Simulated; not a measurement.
`BC[CH2][ZnH]` + H₂ → `C[CH2][ZnH]` + BH₃  (hydrogenolysis of a C–B bond)

Gas-phase electronic energies from the program, PBE0-D4/def2-TZVP geometries. CCSD(T)/CBS adds triple-zeta CCSD(T) − MP2 to the extrapolated MP2 energy (def2 sets, frozen cores). This one scheme is used for every species. DFT in def2-TZVPP. B3LYP here is the variant with VWN-RPA as its local correlation; programs differ in this. Scalar relativity is left out up to krypton. Each species was taken in one conformer, which may not be the lowest.

(1) Is it downhill or uphill in electronic energy at CCSD(T)/CBS, and by how much? (An estimate is asked.)

(2) What do these levels give: PBE-D4, B3LYP-D4, ωB97X-V, CCSD(T)/def2-TZVPP, MP2/CBS(def2), CCSD/CBS(def2)? (Best estimate.)

Largest T1 diagnostic among the species: 0.014.

## Answers

(1) The calculation gave: Downhill: ΔE = -12.4 kJ/mol.

(2) The calculation gave: PBE-D4 -2.3, B3LYP-D4 -13.6, ωB97X-V -13.8, CCSD(T)/def2-TZVPP -14.8, MP2/CBS(def2) -9.0, CCSD/CBS(def2) -17.5 kJ/mol.

The D4 term adds +8.1 kJ/mol with B3LYP and +4.4 kJ/mol with PBE0; it sums over pairs of atoms, weighted by their polarisabilities, and B3LYP, whose exchange is more repulsive, gets the larger term. From PBE to PBE0 (25 % exact exchange), in def2-TZVPP and without D4, ΔE moves by −5.2 kJ/mol. In def2-TZVPP, CCSD(T) changes the Hartree–Fock value by +27.6 kJ/mol (the triples alone add +5.1 kJ/mol) and MP2 by +31.0 kJ/mol.

Wall times of runs on species here (2 to 11 atoms): CCSD(T)/def2-TZVPP single point (2 runs), 0.1 to 0.85 s each on 2 threads; PBE0-D4/def2-TZVP relaxation (4 runs), 0.15 to 39 s each on 2 to 4 threads. They ran on AMD EPYC 7B13 or Arm Neoverse V2 (where recorded). Some hosts were shared, and the program was a development build.
